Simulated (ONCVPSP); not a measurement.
# Scattering properties, ONCV potential for Ra (Z = 88)

Ra, optimised norm-conserving Vanderbilt (ONCV), made with ONCVPSP 4.0.1 (LDA (Perdew-Wang 92), scalar-relativistic). Core [Xe] 4f14 5d10, reference 6s2 6p6 7s1.5 (charge +0.5). Waves: 6s+7s: rc 2.55 bohr, ncon 4, nbas 8, qcut 3.9 1/bohr, 2 projectors; 6p: rc 3.00 bohr, ncon 4, nbas 7, qcut 5.8 1/bohr, 1 projector; d scattering state at 0.05 Ha: rc 3.25 bohr, ncon 4, nbas 8, qcut 3.4 1/bohr, 2 projectors, debl 2.4 Ha. Local part: polynomial inside 1.80 bohr (lpopt 5, dvloc0 4 Ha). Core correction: Teter function fitted to the true core (icmod 2), fcfact 0.75.

The phase is arctan(r·R′/R) of the radial function R(r), unwrapped; energies in Ha, scanned from -3 to 5 Ha. A pole is an energy at which the radial function vanishes at the test radius. The pseudo phase is shifted by a multiple of π to meet the all-electron one at the reference energy, and phase errors are pseudo minus all-electron; the curves can meet again beyond the range given. Levels narrower than the energy grid can be missing from the lists of poles. Where the grid stepped over a known ghost or core level, its pole and its step of π were put in at the level’s energy.

Task: For each channel, where are the poles, and over which energies does the pseudopotential scatter like the atom?

Result:

| channel | radius (bohr) | reference energy (Ha) | poles, all-electron | poles, pseudo | unbroken range about the reference energy with phases within 0.05 rad | phase error 1 Ha above the reference energy (rad) |
| --- | --- | --- | --- | --- | --- | --- |
| s | 2.59 | -0.21 | -1.16, 3.00 | -1.16, 2.57, 3.96 | below 2.6 | -0.006 |
| p | 3.04 | -0.71 | -0.50, 2.41 | -0.50, 1.67, 4.17 | below 0.1 | -0.116 |
| d | 3.31 | 0.05 | -2.65, 0.38, 2.93 | 0.38, 2.92 | -2.6 to 1.3 | -0.011 |

Note: no bound ghost flagged; GHOST(+) flagged for s at 89.2 eV.

Phases in the p channel:

```
E (Ha)  all-electron  pseudo
 -2.98         1.395   1.395
 -2.54         1.371   1.371
 -2.10         1.335   1.334
 -1.66         1.266   1.266
 -1.22         1.055   1.052
 -0.78        -1.088  -1.089
 -0.34        -1.671  -1.675
  0.10        -1.912  -1.950
  0.54        -2.740  -3.305
  0.98        -4.249  -4.445
  1.42        -4.535  -4.645
  1.86        -4.638  -4.762
  2.30        -4.700  -4.974
  2.74        -4.751  -7.188
  3.18        -4.809  -7.698
  3.62        -4.910  -7.792
  4.06        -5.270  -7.844
  4.50        -7.224  -7.887
  4.94        -7.640  -7.938
```

Run time: the ONCVPSP run behind this took 5 s of wall time on one thread (processor not recorded).
